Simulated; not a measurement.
Input (SVWN5/def2-TZVP):

Input:
```yaml
crystal:
  periodic: [false, false, false]
  atoms:
    - {symbol: Nb, position_ang: [0.17153668, -0.14984206, 0.18304385]}
    - {symbol: O, position_ang: [0.61028280, 0.54759419, -1.31895152]}
    - {symbol: O, position_ang: [-1.48940826, 0.22034638, 0.38085181]}
basis:
  gaussian:
    orbitals: def2-TZVP
hamiltonian:
  xc: {name: SVWN5}
magnetization: {spin_polarized: true, initial_magnetization: 1}
relax: {f_tol: 0.003, max_steps: 100}
```

Output:

```
Functional definition: SVWN5
integrals: 0.03 GiB planned
620 factors; their error is unknown
mean field: 0.28 GiB planned
mean field evaluation 1: about -5595.8015 eV, gradient 7.6e1 eV
mean field evaluation 2: about -5179.5624 eV, gradient 2.6e2 eV
mean field evaluation 4: about -5613.6240 eV, gradient 2.4e1 eV
mean field evaluation 8: about -5616.1656 eV, gradient 8.0e-1 eV
mean field evaluation 16: about -5616.1663 eV, gradient 9.4e-5 eV
mean field evaluation 32: about -5615.0228 eV, gradient 4.3e0 eV
mean field -5616.16626598 eV, -206.3903035004 hartree, gradient 1.1e-5 eV, S^2 0.756001; 3 other end points of the search recorded, 0 dependent functions left out
the calculation of the forces begins
reference -5616.16631416 eV, -206.3903052711 hartree; 15, 14 occupied and 87, 88 virtual orbitals, 620 factors
relax step   1: F+E_penalty+E_count = -5616.16626598 eV  Δ(F+E_penalty+E_count) = +0.000e0 eV  max|allowed force component| = 3.499e-1 eV/Å  Δτ_max = 0.0000 Å  (76 SCF iters, accepted)
these checks for a lower state are left out or cut short: starts, cluster_reference, orbital_swaps, neighbouring_geometries, increment
integrals: 0.03 GiB planned
620 factors; their error is unknown
mean field: 0.28 GiB planned
mean field -5616.17197596 eV, -206.3905133385 hartree, gradient 1.8e-5 eV, S^2 0.755823; 0 other end points of the search recorded, 0 dependent functions left out
the calculation of the forces begins
reference -5616.17202412 eV, -206.3905151084 hartree; 15, 14 occupied and 87, 88 virtual orbitals, 620 factors
relax step   2: F+E_penalty+E_count = -5616.17197596 eV  Δ(F+E_penalty+E_count) = -5.710e-3 eV  max|allowed force component| = 1.023e-1 eV/Å  Δτ_max = 0.0205 Å  (33 SCF iters, accepted)
these checks for a lower state are left out or cut short: starts, cluster_reference, orbital_swaps, neighbouring_geometries, increment
integrals: 0.03 GiB planned
620 factors; their error is unknown
mean field: 0.28 GiB planned
mean field -5616.17219346 eV, -206.3905213312 hartree, gradient 1.4e-5 eV, S^2 0.755751; 0 other end points of the search recorded, 0 dependent functions left out
the calculation of the forces begins
reference -5616.17224157 eV, -206.3905230994 hartree; 15, 14 occupied and 87, 88 virtual orbitals, 620 factors
relax step   3: F+E_penalty+E_count = -5616.17219346 eV  Δ(F+E_penalty+E_count) = -2.175e-4 eV  max|allowed force component| = 2.266e-2 eV/Å  Δτ_max = 0.0022 Å  (33 SCF iters, accepted)
these checks for a lower state are left out or cut short: starts, cluster_reference, orbital_swaps, neighbouring_geometries, increment
integrals: 0.03 GiB planned
620 factors; their error is unknown
mean field: 0.28 GiB planned
mean field -5616.17220601 eV, -206.3905217927 hartree, gradient 8.4e-6 eV, S^2 0.755764; 0 other end points of the search recorded, 0 dependent functions left out
the calculation of the forces begins
reference -5616.17225413 eV, -206.3905235612 hartree; 15, 14 occupied and 87, 88 virtual orbitals, 620 factors
relax step   4: F+E_penalty+E_count = -5616.17220601 eV  Δ(F+E_penalty+E_count) = -1.256e-5 eV  max|allowed force component| = 4.986e-5 eV/Å  Δτ_max = 0.0005 Å  (26 SCF iters, accepted)
integrals: 0.03 GiB planned
620 factors; their error is unknown
mean field: 0.28 GiB planned
mean field evaluation 64: about -5615.7311 eV, gradient 1.1e1 eV
mean field -5616.17220601 eV, -206.3905217927 hartree, gradient 8.2e-6 eV, S^2 0.755764; 4 other end points of the search recorded, 0 dependent functions left out
the calculation of the forces begins
reference -5616.17225413 eV, -206.3905235612 hartree; 15, 14 occupied and 87, 88 virtual orbitals, 620 factors
Total energy: -5616.17225413 eV, -206.3905235612 hartree
Atom 0 at     0.176833    -0.154468     0.188695 Å, force    -0.000001     0.000001    -0.000001 eV/Å
Atom 1 at     0.592014     0.547473    -1.309131 Å, force    -0.000049    -0.000008     0.000041 eV/Å
Atom 2 at    -1.476435     0.225094     0.365380 Å, force     0.000050     0.000007    -0.000039 eV/Å
Dipole moment:     0.568245    -0.496378     0.606364 e Å
```
